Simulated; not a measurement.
`N[CH](F)[InH2]`, 9 atoms. Total charge 0; spin multiplicity 1. Correlated methods include outer-core shells of In, which these sets cover unevenly. In takes the def2 core potential. All runs use 4 threads of an Arm Neoverse V1 on a shared host. Correlated methods freeze the cores.

Question: How many basis functions does each run have, and how long does it take? RHF-CCSD(T)/def2-SVP energy; RKS PBE0-D4/def2-QZVPP energy; RHF-CCSD(T)/def2-TZVPP energy; RKS ωB97X-V/def2-TZVPP energy; RKS PBE0-D4/def2-SVP energy; RKS B3LYP-D4/def2-TZVPP energy and forces; RKS ωB97M-V/def2-QZVPP energy; RHF-MP2/def2-QZVPP energy; RKS PBE0-D4/def2-TZVP relaxation (11 steps); RKS PBE0-D4/def2-TZVP frequencies; RKS PBE-QIDH (frozen core)/def2-TZVPP energy; RKS r2SCAN-D4/def2-TZVPP energy and forces. (Best estimate.)

Answer: The calculation gave: Other jobs shared the machine, so times are rough.

| level | job | functions | wall time | peak host memory (GiB) |
| --- | --- | --- | --- | --- |
| RKS PBE0-D4/def2-SVP | energy | 93 | 1.1 s | 0.18 |
| RKS B3LYP-D4/def2-TZVPP | energy and forces | 213 | 3.8 s | 0.5 |
| RKS r2SCAN-D4/def2-TZVPP | energy and forces | 213 | 4.2 s | 0.27 |
| RKS PBE-QIDH (frozen core)/def2-TZVPP | energy | 213 | 4.3 s | 0.53 |
| RHF-CCSD(T)/def2-SVP | energy | 93 | 4.5 s | 0.42 |
| RKS PBE0-D4/def2-QZVPP | energy | 403 | 6 s | 1.1 |
| RKS ωB97X-V/def2-TZVPP | energy | 213 | 6.5 s | 0.57 |
| RKS ωB97M-V/def2-QZVPP | energy | 403 | 14 s | 1.4 |
| RHF-MP2/def2-QZVPP | energy | 403 | 14 s | 2 |
| RKS PBE0-D4/def2-TZVP | relaxation (11 steps) | 173 | 32 s | 0.42 |
| RKS PBE0-D4/def2-TZVP | frequencies | 173 | 100 s | 0.41 |
| RHF-CCSD(T)/def2-TZVPP | energy | 213 | 2 min | 3.5 |

B3LYP here is the variant with VWN-RPA as its local correlation; programs differ in this.
